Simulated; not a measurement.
Reactions of `OC[BH][AlH][SH]`.

Isolated molecules relaxed with PBE0-D4/def2-TZVP; ΔE leaves out vibrations. CBS: MP2 limit from def2 TZ/QZ plus the TZ coupled-cluster correction, frozen cores. This one scheme is used for every species. DFT in def2-TZVPP. For Br outer-core shells are correlated without core-valence functions, which leaves a few kJ/mol of doubt a bond. Scalar relativity is left out up to krypton. Each species was taken in one conformer, which may not be the lowest. Close contacts that the SMILES don't draw, and that count in the energies: B···O 1.69 Å in `OC[BH][AlH][SH]`; Al···Cl 2.52 Å in `[SiH3][CH](Cl)[AlH][SH]`; O···B 1.68 Å in `BCO`.

```tsv
reaction	PBE0-D4 (kJ/mol)	ωB97M-V (kJ/mol)	HF/CBS(def2) (kJ/mol)
`OC[BH][AlH][SH]` + `[SiH3]C(Cl)Cl` → `[SiH3][CH](Cl)[AlH][SH]` + `OCBCl`	-215	-221	-255
`OC[BH][AlH][SH]` + H₂ → `OC[BH][AlH2]` + H₂S	114	112	43
`OC[BH][AlH][SH]` → `C[O][AlH][BH]S`	-109	-113	-160
`OC[BH][AlH][SH]` + HBr → `BCO` + `[SH][AlH][Br]`	-183	-192	-224
`OC[BH][AlH][SH]` + H₂O → `[AlH2][SH]` + `OBCO`	-165	-177	-233
`OC[BH][AlH][SH]` + dimethylamine → `C[N](C)[AlH][SH]` + `BCO`	-103	-115	-128
`OC[BH][AlH][SH]` + H–F → `[F][AlH][SH]` + `BCO`	-195	-213	-250
```

Task: Give the CCSD(T)/CBS values in the same order. (Best estimate.)

Result: Computed: -220, 111, -119, -193, -171, -116, -210 kJ/mol.

Largest T1 diagnostic: 0.015, for `C[O][AlH][BH]S`.

Wall times of runs on species here (2 to 13 atoms): PBE0-D4/def2-TZVPP single point (18 runs), 0.05 to 16 s each on 2 to 4 threads, plus one NVIDIA H100 GPU for one of the runs; PBE0-D4/def2-TZVP vibrational analysis (16 runs), 0.15 s to 4 min each on 2 to 4 threads. They ran on various AMD EPYC, Arm Neoverse and Intel Xeon processors (where recorded). Some hosts and some GPUs were shared, so the times are rough. The program was a development build.
